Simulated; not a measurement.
Frontier orbitals of C₂H₆BClGe (`C[B]1[CH2][GeH]1[Cl]`).

Z-matrix (Å, degrees):
```
C
B 1 1.551
H 1 1.095 2 109.8
H 1 1.093 2 111.8 3 -119.3
H 1 1.093 2 112.2 3 118.1
C 2 1.463 1 139.1 3 131.6
Ge 2 1.991 1 130.9 3 -97.5
H 6 1.090 2 126.5 1 -162.9
H 6 1.091 2 121.6 1 8.8
Cl 7 2.165 2 118.0 1 -40.5
H 7 1.537 2 131.2 1 172.5
```

Charge 0, multiplicity 1. Correlated methods include outer-core shells of Ge, which these sets cover unevenly. Scalar relativity is left out up to krypton. The geometry is a stationary point of PBE0-D4/def2-TZVP. Basis def2-TZVPP.

Orbital energies of one run (eV). Highest occupied ones, from the top: -8.04, -9.37, -10.61, -10.82, -11.71, -11.81, -12.90, -13.10, -13.67, -14.69, -16.81, -21.07, -21.96, -24.31. Empty: -0.41, 0.40, 1.18, 1.64, 2.21, 2.89.

Which functional gave them?
A. r2SCAN0
B. BHLYP
C. CAM-B3LYP
D. HSE06 (plane-wave form)

C. HOMO energies: CAM-B3LYP -8.04, BHLYP -7.66, HSE06 -6.47, r2SCAN0 -6.99 eV.

Wall times of runs on this molecule (11 atoms): PBE0-D4/def2-TZVPP single point, 4.5 s; PBE0-D4/def2-TZVP relaxation, 56 s; PBE0-D4/def2-TZVP vibrational analysis, 3.7 min. They ran on 4 threads of Arm Neoverse V2. The hosts were shared, so the times are rough. The program was a development build.
